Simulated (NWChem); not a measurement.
```
          SMILES  formula  geometry optimised at
-  -------------  -------  ---------------------
A  [Cl][Mg][SeH]  MgHSeCl          PBE0/def2-SVP
B       [Cl][Tl]     TlCl          PBE0/def2-SVP
C           ClBr     BrCl          PBE0/def2-SVP
D        [K][Cl]      KCl          PBE0/def2-SVP
```

Task: Rank by vertical ionisation energy (ΔSCF), lowest first, as NWChem gives it at PBE0/def2-SVP; def2 core potentials past Kr. Flexible species stand in one conformer each, which need not be the lowest.

Result: D (8.48 eV), A (9.42 eV), B (10.11 eV), C (11.07 eV)
